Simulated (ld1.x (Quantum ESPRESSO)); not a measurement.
N: ultrasoft pseudisation with PBE, scalar-relativistic reference atom.

ld1.x (Quantum ESPRESSO) 7.5 was run on this input:

```
&input
   title='N', zed=7., rel=1, dft='PBE', iswitch=3,
   config='[He] 2s2 2p3 3d-2',
   nld=3, rlderiv=2.85, eminld=-3.0, emaxld=5.0, deld=0.02
 /
 &inputp
   pseudotype=3, tm=.true., lloc=-2, rcloc=0.80,
   nlcc=.false.,
   which_augfun='PSQ', rmatch_augfun=0.80,
   file_pseudopw='N.UPF', file_wfcaegen='ae.wfc', file_wfcncgen='nc.wfc', file_beta='beta', file_chi='chi', file_wfcusgen='us.wfc'
 /
5
2S  1  0   2.00   0.00  0.90  1.00  0.0
2S  1  0   0.00   0.25  0.90  1.00  0.0
2P  2  1   3.00   0.00  2.10  2.60  0.0
2P  2  1   0.00   2.90  2.10  2.60  0.0
3D  3  2  -2.00   0.15  1.90  2.05  0.0
 &test
   configts(1)='2s2 2p3'
 /
```

Command:

```bash
ld1.x < N.in > N.out
```

The program printed (shortened: banner, matrices, multipoles, cross overlaps and the repeated all-electron block are left out):

```
Program LD1 v.7.5

     !!!!!!!!!!!!!!!!!!! WARNING !!!!!!!!!!!!!!!!!!!!!!!
     Message from routine ld1_readin:
     US requires at least two energies per channel 3D
     !!!!!!!!!!!!!!!!!!!!!!!!!!!!!!!!!!!!!!!!!!!!!!!!!!!
     --------------------------- All-electron run ----------------------------

     N
     scalar relativistic calculation

     atomic number is  7.00
     dft =PBE   lsd =0 sic =0 latt =0  beta=0.20 tr2=1.0E-14
     Exchange-correlation= PBE
                           (   1   4   3   4   0   0   0)
     mesh =1085 r(mesh) =  99.89202 a.u. xmin = -7.00 dx = 0.01250
     1 Ry =  13.60569312 eV, c = 137.03599908

     n l     nl                  e(Ry)          e(Ha)          e(eV)
     1 0     1S 1( 2.00)       -28.2764       -14.1382      -384.7204
     2 0     2S 1( 2.00)        -1.3658        -0.6829       -18.5828
     2 1     2P 1( 3.00)        -0.5211        -0.2606        -7.0900

     final scf error:  7.1E-15 reached in  23 iterations

     Etot =    -108.906480 Ry,     -54.453240 Ha,   -1481.748141 eV

     Ekin =     108.686336 Ry,      54.343168 Ha,    1478.752934 eV
     Encl =    -256.222520 Ry,    -128.111260 Ha,   -3486.084983 eV
     Eh   =      51.762930 Ry,      25.881465 Ha,     704.270546 eV
     Exc  =     -13.133226 Ry,      -6.566613 Ha,    -178.686639 eV

     normalization and overlap integrals

     s(1S/1S) =  1.000000  <r> =   0.2297  <r2> =    0.0714  r(max) =   0.1483
     s(2S/2S) =  1.000000  <r> =   1.3197  <r2> =    2.1153  r(max) =   1.0167
     s(2P/2P) =  1.000000  <r> =   1.4841  <r2> =    2.9193  r(max) =   0.9793

     ------------------------ End of All-electron run ------------------------

     --------------------- Generating US pseudopotential ---------------------

      Generating local potential from pseudized AE potential:
      Matching radius rcloc =   0.8000
      Enforcing V''(0)=0 (lloc=-2)

      Local pseudo, rcloc= 0.802 Estimated cut-off energy=    45.45 Ry
      Wfc-us  2S rcutus= 1.004  Estimated cut-off energy=    43.96 Ry
      Wfc-us  2S rcutus= 1.004  Estimated cut-off energy=    46.92 Ry
      Wfc-us  2P rcutus= 2.596  Estimated cut-off energy=    12.09 Ry
      Wfc-us  2P rcutus= 2.596  Estimated cut-off energy=    13.55 Ry
      Wfc-us  3D rcutus= 2.073  Estimated cut-off energy=    23.70 Ry

     Q pseudized with Bessel functions
     Expected ecutrho=     559.4566 due to l1=  2   l2=  2

     ------------------- End of pseudopotential generation -------------------

     Computing logarithmic derivative in   2.85154
     Computing logarithmic derivative in   2.85154
     Computing the partial wave expansion
     R is outside the sphere for l=    0 j= 0.00
     R is outside the sphere for l=    0 j= 0.00
     R is outside the sphere for l=    1 j= 0.00
     R is outside the sphere for l=    1 j= 0.00
     R is outside the sphere for l=    2 j= 0.00

     ---------------------- Testing the pseudopotential ----------------------

     N
     scalar relativistic calculation

     atomic number is  7.00   valence charge is  5.00
     dft =PBE   lsd =0 sic =0 latt =0  beta=0.20 tr2=1.0E-14
     mesh =1085 r(mesh) =  99.89202 xmin = -7.00 dx = 0.01250

     n l     nl             e AE (Ry)        e PS (Ry)    De AE-PS (Ry)
     1 0     2S   1( 2.00)       -1.36581       -1.36583        0.00002
     2 1     2P   1( 3.00)       -0.52111       -0.52111        0.00000

     eps = 1.6E-17  iter =  4

     Etot =    -108.906480 Ry,     -54.453240 Ha,   -1481.748141 eV
     Etotps =   -19.314845 Ry,      -9.657423 Ha,    -262.791857 eV

     Ekin =       4.939833 Ry,       2.469917 Ha,      67.209854 eV
     Encl =     -44.209616 Ry,     -22.104808 Ha,    -601.502466 eV
     Ehrt =      16.324470 Ry,       8.162235 Ha,     222.105723 eV
     Ecxc =      -4.440470 Ry,      -2.220235 Ha,     -60.415666 eV
     Epseu=       8.070937 Ry,       4.035469 Ha,     109.810698 eV

     ---------------------- End of pseudopotential test ----------------------
```

The ghost test of this file was not conclusive. Its overlap operator is not positive definite in a basis up to 400 Ry (lowest eigenvalue d -3.65), so the file is unfit for use: the generalised eigenproblem breaks down once the basis is large enough, and its test numbers describe a broken file.

Generation and configuration tests took about 1.8 s on one core of a shared server CPU.

Transferability test of the new file with ld1.x, input:

```
&input
   title='N', zed=7., rel=1, dft='PBE', iswitch=2,
   config='[He] 2s2 2p3 3d-2'
 /
 &test
   file_pseudo='N.UPF', nconf=8,
   configts(1)='2s2 2p3',
   configts(2)='2s2 2p2',
   configts(3)='2s2 2p1',
   configts(4)='2s2 2p0',
   configts(5)='2s2 2p3.3',
   configts(6)='2s2 2p2.5',
   configts(7)='2s1 2p3',
   configts(8)='2s0 2p5'
 /
```

```bash
ld1.x < N.test.in > N.test.out
```

Pseudopotential blocks of its output, shortened (energy terms left out; the distinct warnings before each block abridged to one line each):

```
     ---------------------- Testing the pseudopotential ----------------------

     n l     nl             e AE (Ry)        e PS (Ry)    De AE-PS (Ry)
     1 0     2S   1( 2.00)       -1.36581       -1.36583        0.00002
     2 1     2P   1( 3.00)       -0.52111       -0.52111        0.00000

     eps = 1.6E-17  iter =  4

     Etot =    -108.906480 Ry,     -54.453240 Ha,   -1481.748142 eV
     Etotps =   -19.314845 Ry,      -9.657423 Ha,    -262.791857 eV

     ---------------------- End of pseudopotential test ----------------------

          ---------------------- Testing the pseudopotential ----------------------

     n l     nl             e AE (Ry)        e PS (Ry)    De AE-PS (Ry)
     1 0     2S   1( 2.00)       -2.38592       -2.38533       -0.00059
     2 1     2P   1( 2.00)       -1.52057       -1.51931       -0.00126

     eps = 7.7E-15  iter = 12

     Etot =    -107.907526 Ry,     -53.953763 Ha,   -1468.156687 eV
     Etotps =   -18.316459 Ry,      -9.158230 Ha,    -249.208126 eV
     dEtot_ae =       0.998954 Ry
     dEtot_ps =       0.998386 Ry,   Delta E=       0.000568 Ry

     ---------------------- End of pseudopotential test ----------------------

          ---------------------- Testing the pseudopotential ----------------------

     n l     nl             e AE (Ry)        e PS (Ry)    De AE-PS (Ry)
     1 0     2S   1( 2.00)       -3.61318       -3.61195       -0.00123
     2 1     2P   1( 1.00)       -2.75706       -2.75242       -0.00463

     eps = 2.4E-16  iter =  7

     Etot =    -105.786813 Ry,     -52.893406 Ha,   -1439.302911 eV
     Etotps =   -16.198133 Ry,      -8.099067 Ha,    -220.386828 eV
     dEtot_ae =       3.119667 Ry
     dEtot_ps =       3.116712 Ry,   Delta E=       0.002955 Ry

     ---------------------- End of pseudopotential test ----------------------

          Warning: n=2, l=1 expected 0 nodes, found 1
     ---------------------- Testing the pseudopotential ----------------------

     n l     nl             e AE (Ry)        e PS (Ry)    De AE-PS (Ry)
     1 0     2S   1( 2.00)       -5.00709       -4.99556       -0.01153  !
     2 1     2P   1( 0.00)       -4.19522       -4.16291       -0.03231  !

     eps = 2.4E-15  iter = 20

     Etot =    -102.326325 Ry,     -51.163163 Ha,   -1392.220578 eV
     Etotps =   -12.751392 Ry,      -6.375696 Ha,    -173.491525 eV
     dEtot_ae =       6.580155 Ry
     dEtot_ps =       6.563453 Ry,   Delta E=       0.016701 Ry

     ---------------------- End of pseudopotential test ----------------------

          ---------------------- Testing the pseudopotential ----------------------

     n l     nl             e AE (Ry)        e PS (Ry)    De AE-PS (Ry)
     1 0     2S   1( 2.00)       -1.11160       -1.11178        0.00018
     2 1     2P   1( 3.30)       -0.27726       -0.27750        0.00024

     eps = 1.7E-15  iter =  9

     Etot =    -109.025475 Ry,     -54.512738 Ha,   -1483.367158 eV
     Etotps =   -19.433887 Ry,      -9.716943 Ha,    -264.411498 eV
     dEtot_ae =      -0.118995 Ry
     dEtot_ps =      -0.119041 Ry,   Delta E=       0.000046 Ry

     ---------------------- End of pseudopotential test ----------------------

          ---------------------- Testing the pseudopotential ----------------------

     n l     nl             e AE (Ry)        e PS (Ry)    De AE-PS (Ry)
     1 0     2S   1( 2.00)       -1.84634       -1.84600       -0.00034
     2 1     2P   1( 2.50)       -0.98810       -0.98751       -0.00059

     eps = 4.1E-16  iter =  7

     Etot =    -108.532115 Ry,     -54.266058 Ha,   -1476.654653 eV
     Etotps =   -18.940608 Ry,      -9.470304 Ha,    -257.700101 eV
     dEtot_ae =       0.374365 Ry
     dEtot_ps =       0.374237 Ry,   Delta E=       0.000127 Ry

     ---------------------- End of pseudopotential test ----------------------

          ---------------------- Testing the pseudopotential ----------------------

     n l     nl             e AE (Ry)        e PS (Ry)    De AE-PS (Ry)
     1 0     2S   1( 1.00)       -2.39419       -2.39317       -0.00102
     2 1     2P   1( 3.00)       -1.52782       -1.52738       -0.00044

     eps = 5.6E-16  iter =  7

     Etot =    -107.041641 Ry,     -53.520820 Ha,   -1456.375718 eV
     Etotps =   -17.450515 Ry,      -8.725258 Ha,    -237.426355 eV
     dEtot_ae =       1.864839 Ry
     dEtot_ps =       1.864330 Ry,   Delta E=       0.000509 Ry

     ---------------------- End of pseudopotential test ----------------------

          ---------------------- Testing the pseudopotential ----------------------

     n l     nl             e AE (Ry)        e PS (Ry)    De AE-PS (Ry)
     1 0     2S   1( 0.00)       -1.42868       -1.42680       -0.00188
     2 1     2P   1( 5.00)       -0.58014       -0.58035        0.00021

     eps = 2.4E-15  iter =  7

     Etot =    -107.213001 Ry,     -53.606500 Ha,   -1458.707186 eV
     Etotps =   -17.623209 Ry,      -8.811604 Ha,    -239.775968 eV
     dEtot_ae =       1.693479 Ry
     dEtot_ps =       1.691637 Ry,   Delta E=       0.001842 Ry

     ---------------------- End of pseudopotential test ----------------------
```
